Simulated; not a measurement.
Mt I, 109 electrons, occupied as [Rn] 5f14 6d7 7s2 (a chosen configuration; the ground configuration is not known). All-electron calculation, Dirac Kohn-Sham, B86b exchange with PBE correlation, spin-unpolarised, spherical densities, point nucleus; open shells are shared between the two j in proportion to 2j + 1. Program: a radial shooting solver on a logarithmic mesh with Libxc functionals.

Normalised radial functions P(r) = r R(r) (large component), r in bohr:

| r | 6p3/2 | 6d5/2 |
|---|---|---|
| 0.002325 | 0.0115 | 0.0001 |
| 0.00275 | 0.0153 | 0.0002 |
| 0.003227 | 0.0200 | 0.0003 |
| 0.003787 | 0.0260 | 0.0005 |
| 0.004444 | 0.0336 | 0.0007 |
| 0.005257 | 0.0436 | 0.0011 |
| 0.006169 | 0.0554 | 0.0017 |
| 0.007239 | 0.0698 | 0.0026 |
| 0.008496 | 0.0869 | 0.0040 |
| 0.01005 | 0.1077 | 0.0061 |
| 0.01179 | 0.1298 | 0.0092 |
| 0.01384 | 0.1532 | 0.0135 |
| 0.01624 | 0.1762 | 0.0197 |
| 0.01906 | 0.1961 | 0.0284 |
| 0.02255 | 0.2094 | 0.0407 |
| 0.02646 | 0.2098 | 0.0563 |
| 0.03105 | 0.1928 | 0.0758 |
| 0.03644 | 0.1535 | 0.0990 |
| 0.0431 | 0.0852 | 0.1259 |
| 0.05058 | -0.0032 | 0.1511 |
| 0.05936 | -0.1053 | 0.1710 |
| 0.06965 | -0.2029 | 0.1789 |
| 0.0824 | -0.2726 | 0.1659 |
| 0.09669 | -0.2788 | 0.1261 |
| 0.1135 | -0.2063 | 0.0572 |
| 0.1332 | -0.0567 | -0.0350 |
| 0.1575 | 0.1469 | -0.1387 |
| 0.1848 | 0.3187 | -0.2162 |
| 0.2169 | 0.3917 | -0.2423 |
| 0.2546 | 0.3114 | -0.1949 |
| 0.3011 | 0.0660 | -0.0653 |
| 0.3534 | -0.2416 | 0.1043 |
| 0.4147 | -0.4910 | 0.2650 |
| 0.4866 | -0.5580 | 0.3559 |
| 0.5711 | -0.3859 | 0.3336 |
| 0.6756 | 0.0035 | 0.1817 |
| 0.7928 | 0.4451 | -0.0502 |
| 0.9303 | 0.8139 | -0.3095 |
| 1.092 | 1.0145 | -0.5387 |
| 1.291 | 1.0189 | -0.7022 |
| 1.516 | 0.8704 | -0.7678 |
| 1.779 | 0.6487 | -0.7528 |
| 2.087 | 0.4251 | -0.6780 |
| 2.469 | 0.2372 | -0.5625 |
| 2.897 | 0.1182 | -0.4403 |
| 3.4 | 0.0507 | -0.3232 |
| 3.99 | 0.0183 | -0.2220 |
| 4.72 | 0.0051 | -0.1388 |
| 5.539 | 0.0012 | -0.0819 |
| 6.5 | 0.0002 | -0.0441 |
| 7.628 | 0.0000 | -0.0213 |
| 9.023 | 0.0000 | -0.0087 |
| 10.59 | 0.0000 | -0.0032 |
| 12.43 | 0.0000 | -0.0010 |

6p3/2: eigenvalue -43.683 eV, 4 radial nodes at r = 0.0503, 0.140, 0.312, 0.675 bohr, <r> = 1.33 bohr, 90 % of the charge inside 1.91 bohr. 6d5/2: eigenvalue -5.091 eV, 3 radial nodes at r = 0.126, 0.321, 0.768 bohr, <r> = 2.07 bohr, 90 % of the charge inside 3.24 bohr.

Run time: the run behind this took 0.34 s (wall time) on one thread of Arm Neoverse N1. The host was shared, so the time is rough.
